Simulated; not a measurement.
Pa I, configuration [Rn] 5f2 6d1 7s2 (the NIST ground configuration).

All-electron calculation, scalar-relativistic Kohn-Sham, PBE, spin-polarised, spherical densities, finite nucleus; open shells are filled with parallel spins first (spin-orbit coupling, left out, can overturn this in heavy ions); Fermi nuclear charge, rms radius 5.6995 fm. Program: a radial shooting solver on a logarithmic mesh with Libxc functionals.

Energy parts (eV):
part                       energy
total                  -739894.38
kinetic                 865192.92
electron-nucleus      -1868580.87
Hartree                 276079.10
exchange-correlation    -12585.53

Orbitals (lengths in bohr, moments of r in powers of bohr; <r^-3> diverges for s and p1/2):
| orbital | occ. | eigenvalue (eV) | <r^-3> | <r^4> |
|---|---|---|---|---|
| 1s up | 1 | -112888.4 | - | 2.077e-07 |
| 1s down | 1 | -112888.4 | - | 2.077e-07 |
| 2s up | 1 | -21021.47 | - | 0.00002860 |
| 2s down | 1 | -21021.46 | - | 0.00002860 |
| 2p up | 3 | -17541.43 | 45340 | 0.00002573 |
| 2p down | 3 | -17541.42 | 45340 | 0.00002573 |
| 3s up | 1 | -5287.258 | - | 0.001010 |
| 3s down | 1 | -5287.107 | - | 0.001010 |
| 3p up | 3 | -4317.815 | 10950 | 0.001194 |
| 3p down | 3 | -4317.657 | 10950 | 0.001194 |
| 3d up | 5 | -3459.450 | 1229 | 0.0009209 |
| 3d down | 5 | -3459.324 | 1229 | 0.0009209 |
| 4s up | 1 | -1336.941 | - | 0.02055 |
| 4s down | 1 | -1336.833 | - | 0.02056 |
| 4p up | 3 | -1019.908 | 2860 | 0.02840 |
| 4p down | 3 | -1019.818 | 2860 | 0.02840 |
| 4d up | 5 | -694.9983 | 291.9 | 0.03592 |
| 4d down | 5 | -694.9004 | 291.8 | 0.03591 |
| 4f up | 7 | -348.8587 | 64.74 | 0.04256 |
| 4f down | 7 | -348.7059 | 64.74 | 0.04250 |
| 5s up | 1 | -294.3360 | - | 0.3802 |
| 5s down | 1 | -293.7972 | - | 0.3788 |
| 5p up | 3 | -197.1599 | 663.0 | 0.6277 |
| 5p down | 3 | -196.4304 | 665.4 | 0.6245 |
| 5d up | 5 | -93.4534 | 54.49 | 1.328 |
| 5d down | 5 | -92.4942 | 54.79 | 1.318 |
| 5f up | 2 | -2.8060 | 4.634 | 29.87 |
| 5f down | 0 | -1.6231 | 4.600 | 39.19 |
| 6s up | 1 | -46.0720 | - | 9.311 |
| 6s down | 1 | -44.8040 | - | 9.345 |
| 6p up | 3 | -22.8678 | 106.0 | 22.89 |
| 6p down | 3 | -21.6654 | 105.2 | 23.32 |
| 6d up | 1 | -2.6886 | 3.575 | 311.5 |
| 6d down | 0 | -1.8828 | 3.159 | 449.8 |
| 7s up | 1 | -4.3795 | - | 547.0 |
| 7s down | 1 | -3.8023 | - | 643.0 |

The highest occupied level is 6d up at -2.689 eV. The density falls to 0.001 e/bohr^3 at r = 5.41 bohr. The spin density at the nucleus is -0.19 e/bohr^3 (1s 0.05, 2s -0.60, 3s -3.22, 4s 3.40, 5s -15.64, 6s 2.13, 7s 13.69). Summed over all electrons, <r^2> = 106.6 bohr^2, which gives a Langevin (diamagnetic) susceptibility term of -84.4 x 10^-6 cm^3/mol. For comparison, the ionisation energy in NIST's Atomic Spectra Database is 5.9 eV (semi-empirical). In exact Kohn-Sham theory the highest level is minus the ionisation energy, but local and semilocal functionals leave it too shallow, through self-interaction and a potential that decays too fast; potentials with the right tail come closer. Spin moment in Bohr magnetons: 3.

The run behind this took 0.36 s of wall time on one thread (processor not recorded).
